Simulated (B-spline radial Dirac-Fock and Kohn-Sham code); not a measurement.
**X-ray scattering factor of Cf⁶⁵⁺**

System: Cf⁶⁵⁺, configuration [Ar] 3d10 4s2 4p3.

Input of the calculation (task.json; shells as n, l, electrons):

```json
{"items": [{
  "Z": 98,
  "q": 65,
  "cfg": [[1, 0, 2], [2, 0, 2], [2, 1, 6], [3, 0, 2], [3, 1, 6], [3, 2, 10], [4, 0, 2], [4, 1, 3]],
  "A": 251,
  "rrms": 5.8435,
  "do": ["scatter"],
  "s": [0.0, 0.05, 0.1, 0.15, 0.2, 0.25, 0.3, 0.35, 0.4, 0.45, 0.5, 0.6, 0.7, 0.8, 0.9, 1.0, 1.1, 1.2, 1.4, 1.6, 1.8, 2.0, 2.5, 3.0, 3.5, 4.0, 5.0, 6.0],
  "pz": [0, 0.1, 0.2, 0.3, 0.4, 0.5, 0.6, 0.8, 1.0, 1.2, 1.4, 1.6, 1.8, 2.0, 2.5, 3.0, 4.0, 5.0, 7.0, 10.0, 15.0, 20.0, 30.0, 40.0, 60.0, 100.0],
  "hv_scatter": [2000, 5000, 8047.8, 10000, 17479.3, 100000, 500000, 1000000]
}]}
```

Run with: `python xray_run.py task.json out`

Level of theory: configuration-average Dirac-Fock orbitals; a radial B-spline solver. f₀ is the Fourier transform of the spherical electron density, S the Waller-Hartree incoherent function, and s = sin θ/λ.

```
s (Å⁻¹)      f₀       S
      0  33.000   0.000
   0.05  32.986   0.015
    0.1  32.943   0.060
   0.15  32.871   0.135
    0.2  32.771   0.239
   0.25  32.644   0.371
    0.3  32.489   0.529
   0.35  32.309   0.713
    0.4  32.102   0.921
   0.45  31.872   1.152
    0.5  31.618   1.402
    0.6  31.044   1.957
    0.7  30.393   2.570
    0.8  29.673   3.225
    0.9  28.898   3.908
      1  28.078   4.607
    1.1  27.227   5.310
    1.2  26.353   6.008
    1.4  24.582   7.369
    1.6  22.834   8.659
    1.8  21.160   9.870
      2  19.591  11.001
    2.5  16.188  13.521
      3  13.459  15.677
    3.5  11.249  17.554
      4   9.457  19.222
      5   6.971  22.058
      6   5.627  24.281
```

f₀ starts at the number of electrons, 33, and has fallen to half at s ≈ 2.45 Å⁻¹. The sum of ⟨r²⟩ over the electrons is 0.7814 bohr².
